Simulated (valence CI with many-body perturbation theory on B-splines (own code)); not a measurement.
Basis-set convergence for Cf XCIV

Computed by valence CI with perturbative core correlation (CI+MBPT): three valence electrons over a frozen Dirac-Fock core [He], a basis of 9 s, 9 p, 8 d, 6 f, 3 g, 1 h functions for each j, with the one-electron correlation potential Σ1 (screened to all orders), the two-electron term Σ2, the three-electron term Σ3, Breit, model QED; selected single and double excitations, second order for the rest, scaled by the run's own slope (own B-spline code, finite nucleus).

The last digits are not significant, and no measured levels were compared; by estimate large intervals hold to a few tenths of a per cent, small ones and those within an open d or f shell to about a per cent.

The reference run has the lowest level (2s^2 2p1/2) J=1/2 and an ionisation energy of 37107.0 eV. Its largest variational space holds 8451 state functions.

Levels are named by their leading jj configuration (3d3/2^4 stands for four electrons in 3d with j = 3/2), which in mixed levels can hold well under half, so a name can repeat and another be missing. Letters in brackets count levels of one name in rising energy.

Changed runs:
A. basis 6 s, 6 p, 5 d, 3 f, 1 g
B. basis 5 s, 5 p, 4 d, 2 f

Excitation energies of the reference run in eV, and shifts in cm⁻¹:

```tsv
Level	Reference	A	B
(2s 2p1/2^2) J=1/2	455	-198	-739
(2s^2 2p3/2) J=3/2	5603	+340	+160
(2s 2p1/2 2p3/2) J=3/2 [a]	5924	+77	-753
(2s 2p1/2 2p3/2) J=5/2	5966	+756	+327
(2s 2p1/2 2p3/2) J=3/2 [b]	6083	+571	+335
(2s 2p1/2 2p3/2) J=1/2	6085	+495	+41
(2p1/2^2 2p3/2) J=3/2	6546	-94	-911
(2s 2p3/2^2) J=5/2	11547	+624	-158
(2s 2p3/2^2) J=1/2	11712	+414	-137
(2s 2p3/2^2) J=3/2	11713	+674	+250
(2p1/2 2p3/2^2) J=3/2	12070	+312	-709
(2p1/2 2p3/2^2) J=5/2	12088	+675	+54
Ionisation energy (eV)	37107.0	+0.054	-0.022
```

Time and hardware: 3 timed runs behind this took 3.5 to 8.4 s of wall time each, on one thread of Arm Neoverse V2. The hosts were shared with other jobs.
